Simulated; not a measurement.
Ideal-gas functions of C₂H₄AlClSi (`C#C[SiH2][AlH][Cl]`) at 298.15 K and 1 bar, from a frequency run at PBE0-D4/def2-TZVP.

Molar mass 118.58 g/mol, point group Cs (symmetry number 1), electronic degeneracy 1, moments of inertia 58.082, 582.702, 634.945 u Å². Harmonic wavenumbers (cm⁻¹, unscaled): 15, 59, 128, 228, 293, 319, 401, 476, 527, 616, 642, 712, 719, 734, 775, 920, 1947, 2153, 2207, 2213, 3465.

Use S(trans) = R[1.5 ln M + 2.5 ln T − 1.1517]; rotational temperatures θ = 24.2544 K / I; S(rot) = R[ln(√π/σ · √(T³/θAθBθC)) + 1.5]; for each mode x = 1.438777 ν̃/T, S = R[x/(eˣ − 1) − ln(1 − e⁻ˣ)] and H = RT x/(eˣ − 1); 1 cm⁻¹ = 0.0119627 kJ/mol; R = 8.31446 J/(mol·K).

Q: By hand: the entropy, in J/(mol·K).

A: Translation 168.4. Rotation: θ = 0.4176, 0.0416, 0.0382 K, giving 118.7. Vibration, mode by mode: 30.15, 18.79, 12.45, 7.93, 6.09, 5.50, 4.01, 3.02, 2.49, 1.77, 1.60, 1.22, 1.19, 1.12, 0.96, 0.54, 0.01, 0.00, 0.00, 0.00, 0.00, in all 98.8. Electronic 0.0. Sum 385.9 J/(mol·K).

Q: By hand: H − E and G − E in kJ/mol, counted from the electronic energy.

A: Zero-point energy ½ × 19549 × 0.0119627 = 116.9; thermal vibration 13.8; translation, rotation and pV give 4 RT = 9.9. H − E = 140.6 kJ/mol, and G − E = 140.6 − 298.15 × 385.9/1000 = 25.5 kJ/mol.

Vibration gives 26 % of the entropy, 61.4 J/(mol·K) of it from the modes under 150 cm⁻¹: soft modes count most, and the harmonic formula is weakest for them. The sum counts one conformer and one mirror image; others add a mixing term.

Wall-clock times of runs on this molecule (9 atoms): PBE0-D4/def2-TZVP vibrational analysis, 88 s; PBE0-D4/def2-TZVP relaxation, 2.3 min. They ran on 4 threads (processor not recorded). The program was a development build.
